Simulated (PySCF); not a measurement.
All values below come from B3LYP-D3(BJ)/def2-TZVP // TPSS-D3(BJ)/def2-SVP in PySCF. Isolated molecules, 0 K electronic values unless said otherwise. One relaxed conformer stands for a flexible species; it need not be the lowest. B3LYP has the VWN-RPA correlation part, as in Gaussian. 

Reference species: [Zn(N(CH3)2)2] (neutral, multiplicity 1).

```
Quantity    Result
--------  --------
LUMO      -0.53 eV
HOMO      -5.53 eV
```

Changed species: [Zn(N(CH3)2)(Br)] (1 of 2 N(CH3)2 replaced by Br; the reference has 0 of 2 N(CH3)2 replaced by Br).

### Question
Predict the effect on the LUMO and HOMO.

### Answer
the LUMO falls by 0.78 eV, to -1.31 eV; the HOMO falls by 0.41 eV, to -5.94 eV.
